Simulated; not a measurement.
Fractional charge and spin in the 6p shell of curium: the spin-up occupation runs from 2 to 3 and the spin-down occupation from 2 to 3; the fullest corner is Cm+, [Hg] 5f(up 3.5, down 3.5) 7s2 6p(up 3, down 3). Method: scalar-relativistic Kohn-Sham, r2SCAN, spin-polarised, spherical densities, finite nucleus; meta-GGA in the generalised Kohn-Sham scheme; Fermi nuclear charge, rms radius of each element as measured or else 0.836 A^(1/3) + 0.57 fm; computed with a radial shooting solver on a logarithmic mesh with Libxc functionals. Energy (eV) minus the two flat planes that join the four corners (they meet along the diagonal where the two added fractions sum to one electron); zero is where a piecewise linear energy would lie.

| down \ up | 2 | 2.25 | 2.5 | 2.75 | 3 |
|---|---|---|---|---|---|
| 2 | 0.000 | -1.048 | -1.393 | -1.042 | 0.000 |
| 2.25 | -1.048 | -1.310 | -0.881 | 0.235 | -0.977 |
| 2.5 | -1.393 | -0.881 | 0.313 | -0.825 | -1.296 |
| 2.75 | -1.042 | 0.235 | -0.825 | -1.223 | -0.968 |
| 3 | 0.000 | -0.977 | -1.296 | -0.968 | 0.000 |

Corners above the fullest one (they belong to Cm2+ and the next ion): (up 3, down 2) 39.670 eV, (up 2, down 3) 39.670 eV, (up 2, down 2) 91.366 eV. With half an added electron in each spin the energy lies 0.313 eV from the planes, and with half an added electron in spin up alone -1.393 eV. The planes are only a guide here: the flat-plane condition holds for ground states with one frontier orbital, while this shell lies below other occupied shells, so the corners above the fullest one are inner-hole states and not the ground states of those ions.

Cost: 15 timed runs behind this needed 0.28 to 0.34 s of wall time each (median 0.3 s), on one thread (processor not recorded).
